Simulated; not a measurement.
Two isomers of C2H7NSi: A = `C/N=C\[SiH3]`, B = `N/C=C/[SiH3]`.

Gas-phase electronic energies from the program, PBE0-D4/def2-TZVP geometries. CBS: MP2 limit from def2 TZ/QZ plus the TZ coupled-cluster correction, frozen cores. Double bonds are as drawn, so ΔE can hold a change between cis and trans. DFT in def2-TZVPP. One conformer a species, not always the lowest.

A:

Z-matrix (Å, degrees):
```
C
N 1 1.436
H 1 1.094 2 108.8
H 1 1.094 2 108.8 3 115.9
H 1 1.100 2 114.9 3 -122.0
C 2 1.266 1 119.6 3 121.9
Si 6 1.905 2 128.5 1 0.0
H 6 1.096 2 115.3 1 180.0
H 7 1.487 6 111.6 2 -60.6
H 7 1.487 6 111.6 2 61.1
H 7 1.485 6 107.0 2 -179.8
```

B:

Z-matrix (Å, degrees):
```
Si
C 1 1.836
H 1 1.490 2 108.5
H 1 1.491 2 112.7 3 120.0
H 1 1.491 2 112.4 3 -119.9
C 2 1.343 1 121.9 3 -1.4
H 2 1.090 1 120.0 3 179.3
N 6 1.367 2 126.9 1 -176.6
H 6 1.088 2 119.9 1 0.5
H 8 1.006 6 117.8 2 -14.8
H 8 1.004 6 118.1 2 -160.1
```

Q: Which is lower in electronic energy at CCSD(T)/CBS, and by how much? (Best estimate.)

A: the program gave: B, by 59.2 kJ/mol.

Q: Give E(B) − E(A) in kJ/mol with B2PLYP, MP2/def2-TZVPP, HF/def2-TZVPP, CCSD/def2-TZVPP, r2SCAN-D4, CCSD(T)/def2-SVP, PBE0-D4. (Estimate.)

A: The calculation gave: B2PLYP -61.5, MP2/def2-TZVPP -63.0, HF/def2-TZVPP -63.4, CCSD/def2-TZVPP -56.0, r2SCAN-D4 -66.1, CCSD(T)/def2-SVP -45.5, PBE0-D4 -66.0. None reverses the order clearly.

Q: Does the order hold for the free energy at 298.15 K (harmonic terms from PBE0-D4)? (Best estimate.)

A: the program gave: Yes: G(B) − G(A) = -54.9 kJ/mol, for one conformer each.

Largest T1 diagnostic: 0.012.

From BLYP to BHLYP (50 % exact exchange), in def2-TZVPP and without D4, E(B) − E(A) moves by −9.2 kJ/mol. At CCSD(T), def2-SVP lies +13.6 kJ/mol from the extrapolated value and def2-TZVPP +4.8 kJ/mol.

Wall times of runs on species here (11 atoms): PBE0-D4/def2-TZVPP single point (2 runs), 2.9 to 3.8 s each; CCSD(T)/def2-SVP single point (2 runs), 3.3 to 4.7 s each; r2SCAN-D4/def2-TZVPP single point (2 runs), 5.5 to 7.5 s each; PBE0-D4/def2-TZVP relaxation (2 runs), 24 s each; PBE0-D4/def2-TZVP vibrational analysis (2 runs), 2.4 to 3.1 min each; CCSD(T)/def2-TZVPP single point (2 runs), 5.3 to 8.3 min each. They ran on 2 threads of Arm Neoverse V1 or Arm Neoverse V2. The hosts were shared, and the program was a development build.
